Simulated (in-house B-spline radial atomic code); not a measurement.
Settings and results of a run for Mt IX (Mt8+). Computed with an all-electron radial atomic-structure program (B-spline basis): scalar-relativistic (X2C) Hartree-Fock, spin-polarised, averaged over the determinants with the given up and down occupations, Fermi nucleus of rms radius 6.01962 fm.

Command:
```bash
python run_scf.py task.json out
```
Settings (nuclear radius in fm, mass in u):
```
Z                109
configuration    [Rn] 5f14 6d1
hamiltonian      x2c
method           hf
spin_polarised   True
nucleus          fermi
rms_radius       6.01962
atomic_mass      277.15353
speed_of_light   137.035999084
```

Output (hartree, bohr):
```
 radial grid: 67 intervals, B-splines of order 8, outer radius 22.069 bohr

 iter        energy (Eh)    residual
    1      -43617.763953    2.86e+00
    2      -43646.233342    8.29e-01
    3      -43656.473489    2.30e-01
    4      -43657.045814    7.28e-02
    5      -43657.100460    1.94e-02
    6      -43657.105889    7.22e-03
    7      -43657.106755    4.59e-04
    8      -43657.106759    1.62e-04
    9      -43657.106759    5.03e-06
   10      -43657.106759    6.45e-07

 total energy                    -43657.10676
 kinetic                           60509.6292
 electron-nucleus                -118921.9300
 electron-electron                 14755.1941

 orbital      occ     eigenvalue          <r>       <r^2>       <1/r>       r_max
 1s up      1.000     -6567.4613   0.00928262 0.000130233     215.241    0.004522
 1s down    1.000     -6567.4618   0.00928262 0.000130233     215.242    0.004522
 2s up      1.000     -1328.8417    0.0420867  0.00217983     53.4011     0.03588
 2s down    1.000     -1328.8383    0.0420867  0.00217982     53.4012     0.03588
 2p up      3.000     -1035.1809    0.0418818  0.00217917     31.5572     0.03184
 2p down    3.000     -1035.1768    0.0418818  0.00217916     31.5573     0.03184
 3s up      1.000      -360.1175     0.111883   0.0145164     17.9991      0.1044
 3s down    1.000      -360.1168     0.111883   0.0145163     17.9992      0.1044
 3p up      3.000      -280.5856     0.119745   0.0167931     12.3722      0.1108
 3p down    3.000      -280.5846     0.119744   0.0167929     12.3723      0.1108
 3d up      5.000      -222.7026     0.111919   0.0146437     10.7049     0.09236
 3d down    5.000      -222.6996      0.11192    0.014644     10.7048     0.09236
 4s up      1.000      -105.9707     0.240635    0.065577       7.407      0.2318
 4s down    1.000      -105.9672     0.240638   0.0655779     7.40684      0.2318
 4p up      3.000       -79.8138     0.265206   0.0800929     5.55596      0.2545
 4p down    3.000       -79.8106     0.265206   0.0800928     5.55585      0.2545
 4d up      5.000       -57.7419     0.276232   0.0877969     4.83538      0.2592
 4d down    5.000       -57.7367     0.276243   0.0878029     4.83513      0.2592
 5s up      1.000       -30.2938     0.482512    0.260404     3.28261      0.4654
 5s down    1.000       -30.2845     0.482545    0.260448     3.28252      0.4654
 5p up      3.000       -21.5847     0.548699    0.337922     2.56605      0.5239
 5p down    3.000       -21.5757     0.548805    0.338048     2.56539      0.5239
 4f up      7.000       -37.7350     0.263558   0.0801081     4.44311      0.2191
 4f down    7.000       -37.7328     0.263552    0.080104     4.44319      0.2191
 5d up      5.000       -13.5701     0.627186    0.445644     2.13974       0.582
 5d down    5.000       -13.5603     0.627173     0.44552      2.1393      0.5821
 6s up      1.000        -8.6248     0.999352      1.1114      1.4229      0.9392
 6s down    1.000        -8.5880     0.995761     1.10336     1.43013      0.9374
 6p up      3.000        -6.0907      1.19302     1.58353     1.10726        1.11
 6p down    3.000        -6.0188      1.18865     1.57246     1.11323       1.107
 5f up      7.000        -6.2772     0.762873    0.675369     1.69284      0.6536
 5f down    7.000        -6.2671     0.760684    0.670908     1.69667      0.6533
 6d up      1.000        -3.9403      1.52295     2.58688     0.84054       1.391
```


One-electron X2C: radii and densities carry no picture-change correction, so inner-shell <1/r> comes out high (for 1s by about 2 % at Z = 33, 5 % at 54, 10 % at 75, 30 % at 118) and <r> low.

Time and hardware: a run of the calculation behind this took 0.65 s of wall time on one thread (processor not recorded).
